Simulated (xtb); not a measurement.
xtb input (GFN2-xTB):

```bash
xtb mol.xyz --gfn 2 --sp --chrg 0 --uhf 1
```
mol.xyz:
```
3

Zr     0.45549064     0.30104354    -0.20346954
O     -0.63069260     1.35966071    -1.04649118
Cl    -0.77494616    -1.34817808     0.97121829
```

Output:

```
           -------------------------------------------------
          |                Calculation Setup                |
           -------------------------------------------------

           -------------------------------------------------
          |                 G F N 2 - x T B                 |
           -------------------------------------------------

        Reference                      10.1021/acs.jctc.8b01176
      * Hamiltonian:
        H0-scaling (s, p, d)           1.850000    2.230000    2.230000
        zeta-weighting                 0.500000
      * Dispersion:
        s8                             2.700000
        a1                             0.520000
        a2                             5.000000
        s9                             5.000000
      * Repulsion:
        kExp                           1.500000    1.000000
        rExp                           1.000000
      * Coulomb:
        alpha                          2.000000
        third order                    shell-resolved
        anisotropic                    true
        a3                             3.000000
        a5                             4.000000
        cn-shift                       1.200000
        cn-exp                         4.000000
        max-rad                        5.000000

          ...................................................
          :                      SETUP                      :
          :.................................................:
          :  # basis functions                  24          :
          :  # atomic orbitals                  22          :
          :  # shells                            8          :
          :  # electrons                        17          :
          :  max. iterations                   250          :
          :  Hamiltonian                  GFN2-xTB          :
          :  restarted?                      false          :
          :  GBSA solvation                  false          :
          :  PC potential                    false          :
          :  electronic temp.          300.0000000     K    :
          :  accuracy                    1.0000000          :
          :  -> integral cutoff          0.2500000E+02      :
          :  -> integral neglect         0.1000000E-07      :
          :  -> SCF convergence          0.1000000E-05 Eh   :
          :  -> wf. convergence          0.1000000E-03 e    :
          :  Broyden damping             0.4000000          :
          :  net charge                          0          :
          :  unpaired electrons                  1          :
          ...................................................

 iter      E             dE          RMSdq      gap      omega  full diag
   1     -9.9915631 -0.999156E+01  0.196E+01    0.56       0.0  T
   2    -10.1027287 -0.111166E+00  0.110E+01    0.63       1.0  T
   3    -10.1831918 -0.804631E-01  0.781E+00    0.65       1.0  T
   4    -10.1613178  0.218741E-01  0.524E+00    0.61       1.0  T
   5    -10.1828130 -0.214952E-01  0.208E+00    0.61       1.0  T
   6    -10.1822608  0.552220E-03  0.224E+00    0.61       1.0  T
   7    -10.1868330 -0.457224E-02  0.320E-01    0.60       1.0  T
   8    -10.1868924 -0.593630E-04  0.185E-01    0.60       1.0  T
   9    -10.1869171 -0.247812E-04  0.893E-02    0.60       1.0  T
  10    -10.1869206 -0.343039E-05  0.171E-02    0.60       3.4  T
  11    -10.1869207 -0.875343E-07  0.143E-02    0.60       4.0  T
  12    -10.1869208 -0.954100E-07  0.744E-03    0.60       7.8  T
  13    -10.1869208 -0.233791E-07  0.334E-03    0.60      17.3  T
  14    -10.1869208 -0.346218E-08  0.259E-03    0.60      22.3  T
  15    -10.1869208 -0.648084E-08  0.101E-04    0.60     574.0  T
  16    -10.1869208 -0.165912E-11  0.511E-05    0.60    1129.3  T

   *** convergence criteria satisfied after 16 iterations ***

         #    Occupation            Energy/Eh            Energy/eV
      -------------------------------------------------------------
         1        2.0000           -1.0925558             -29.7300
       ...           ...                  ...                  ...
         3        2.0000           -0.4943728             -13.4526
         4        2.0000           -0.4529935             -12.3266
         5        2.0000           -0.4454683             -12.1218
         6        2.0000           -0.4226888             -11.5019
         7        2.0000           -0.4191843             -11.4066
         8        2.0000           -0.4167725             -11.3410
         9        1.0000           -0.3212983              -8.7430 (HOMO)
        10        0.0000           -0.2992487              -8.1430 (LUMO)
        11                         -0.2892287              -7.8703
        12                         -0.2742624              -7.4631
        13                         -0.2487922              -6.7700
        14                         -0.1366426              -3.7182
       ...                                ...                  ...
        22                          0.5190942              14.1253
      -------------------------------------------------------------
                  HL-Gap            0.0220495 Eh            0.6000 eV
             Fermi-level           -0.3396544 Eh           -9.2425 eV

 SCC (total)                   0 d,  0 h,  0 min,  0.003 sec
 SCC setup                      ...        0 min,  0.000 sec (  2.449%)
 Dispersion                     ...        0 min,  0.000 sec (  0.657%)
 classical contributions        ...        0 min,  0.000 sec (  0.399%)
 integral evaluation            ...        0 min,  0.000 sec ( 17.015%)
 iterations                     ...        0 min,  0.002 sec ( 59.813%)
 molecular gradient             ...        0 min,  0.000 sec ( 17.731%)
 printout                       ...        0 min,  0.000 sec (  1.684%)

         :::::::::::::::::::::::::::::::::::::::::::::::::::::
         ::                     SUMMARY                     ::
         :::::::::::::::::::::::::::::::::::::::::::::::::::::
         :: total energy             -10.150233653079 Eh    ::
         :: gradient norm              0.037684995106 Eh/a0 ::
         :: HOMO-LUMO gap              0.599998776801 eV    ::
         ::.................................................::
         :: SCC energy               -10.186920778824 Eh    ::
         :: -> isotropic ES            0.055511407421 Eh    ::
         :: -> anisotropic ES          0.009673569379 Eh    ::
         :: -> anisotropic XC         -0.015528291639 Eh    ::
         :: -> dispersion             -0.001764911546 Eh    ::
         :: repulsion energy           0.036687125745 Eh    ::
         :: add. restraining           0.000000000000 Eh    ::
         :: total charge              -0.000000000240 e     ::
         :::::::::::::::::::::::::::::::::::::::::::::::::::::

           -------------------------------------------------
          |                Property Printout                |
           -------------------------------------------------

    * Orbital Energies and Occupations

         #    Occupation            Energy/Eh            Energy/eV
      -------------------------------------------------------------
         1        2.0000           -1.0925558             -29.7300
         2        2.0000           -0.6786447             -18.4669
         3        2.0000           -0.4943728             -13.4526
         4        2.0000           -0.4529935             -12.3266
         5        2.0000           -0.4454683             -12.1218
         6        2.0000           -0.4226888             -11.5019
         7        2.0000           -0.4191843             -11.4066
         8        2.0000           -0.4167725             -11.3410
Note: The following floating-point exceptions are signalling: IEEE_UNDERFLOW_FLAG IEEE_DENORMAL
normal termination of xtb
         9        1.0000           -0.3212983              -8.7430 (HOMO)
        10        0.0000           -0.2992487              -8.1430 (LUMO)
        11                         -0.2892287              -7.8703
        12                         -0.2742624              -7.4631
        13                         -0.2487922              -6.7700
        14                         -0.1366426              -3.7182
        15                         -0.0356397              -0.9698
        16                          0.0282286               0.7681
        17                          0.0284310               0.7736
        18                          0.0316051               0.8600
        19                          0.0318053               0.8655
        20                          0.0376161               1.0236
       ...                                ...                  ...
        22                          0.5190942              14.1253
      -------------------------------------------------------------
                  HL-Gap            0.0220495 Eh            0.6000 eV
             Fermi-level           -0.3396544 Eh           -9.2425 eV

     #   Z          covCN         q      C6AA      α(0)
     1  40 Zr       1.435     0.706   467.214    49.505
     2   8 O        0.702    -0.496    23.778     6.534
     3  17 Cl       0.733    -0.209   105.484    15.710

 Mol. C6AA /au·bohr⁶  :       1303.450768
 Mol. C8AA /au·bohr⁸  :     131001.473415
 Mol. α(0) /au        :         71.748154

Wiberg/Mayer (AO) data.
largest (>0.10) Wiberg bond orders for each atom

 ---------------------------------------------------------------------------
     #   Z sym  total        # sym  WBO       # sym  WBO       # sym  WBO
 ---------------------------------------------------------------------------
     1  40 Zr   3.483 --     2 O    2.253     3 Cl   1.230
     2   8 O    2.365 --     1 Zr   2.253     3 Cl   0.111
     3  17 Cl   1.341 --     1 Zr   1.230     2 O    0.111
 ---------------------------------------------------------------------------

Topologies differ in total number of bonds
Writing topology from bond orders to xtbtopo.mol

molecular dipole:
                 x           y           z       tot (Debye)
 q only:        1.505      -0.341       0.326
   full:        2.677      -0.498       0.499       7.035
molecular quadrupole (traceless):
                xx          xy          yy          xz          yz          zz
 q only:        2.843       1.627      -2.820      -1.261       5.020      -0.023
  q+dip:        6.530       2.419      -5.046      -1.660       6.432      -1.484
   full:        7.239       3.014      -5.985      -2.158       8.517      -1.255

           -------------------------------------------------
          | TOTAL ENERGY              -10.150233653079 Eh   |
          | GRADIENT NORM               0.037684995106 Eh/α |
          | HOMO-LUMO GAP               0.599998776801 eV   |
           -------------------------------------------------

------------------------------------------------------------------------
------------------------------------------------------------------------
 total:
 SCF:
```
